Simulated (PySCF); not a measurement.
Someone meant to run PBE0/aug-cc-pVDZ (PySCF) on Cl2Mg (SMILES [Cl][Mg][Cl]), singlet, at a GFN2-xTB geometry (such geometries of metal compounds can be far from the true shape).

The PySCF input:
```python
from pyscf import gto, scf, dft

mol = gto.Mole()
mol.atom = '''
Mg    0.19399681    0.27820801    0.27282162
Cl    1.38743119    0.24793396   -1.48450411
CI   -1.52437011   -0.44431609    1.29192414
'''
mol.basis = 'aug-cc-pvdz'
mol.charge = 0
mol.spin = 0
mol.verbose = 5
mol.build()

mf = dft.RKS(mol)
mf.xc = 'pbe0'
mf.kernel()
mf.analyze()
```

Output, abridged:

```
Traceback (most recent call last):
  File "input.py", line 13, in <module>
  File "site-packages/pyscf/gto/mole.py", line 2558, in build
  File "site-packages/pyscf/gto/mole.py", line 394, in format_atom
  File "site-packages/pyscf/gto/mole.py", line 394, in <listcomp>
  File "site-packages/pyscf/gto/mole.py", line 373, in str2atm
  File "site-packages/pyscf/data/elements.py", line 1218, in _atom_symbol
RuntimeError: Unsupported atom symbol CI
```

Task: Find the mistake and give the fix.

Result: The element symbol of atom 3 was typed as CI. The program stops before any SCF cycle: `RuntimeError: Unsupported atom symbol CI`. Mend: type Cl.
```diff
 mol.atom = '''
-Mg    0.19399681    0.27820801    0.27282162
-Cl    1.38743119    0.24793396   -1.48450411
-CI   -1.52437011   -0.44431609    1.29192414
+    Mg    0.193997    0.278208    0.272822
+    Cl    1.387431    0.247934   -1.484504
+    Cl   -1.524370   -0.444316    1.291924
 '''
```
The mended run converges to -1120.22901 Eh.
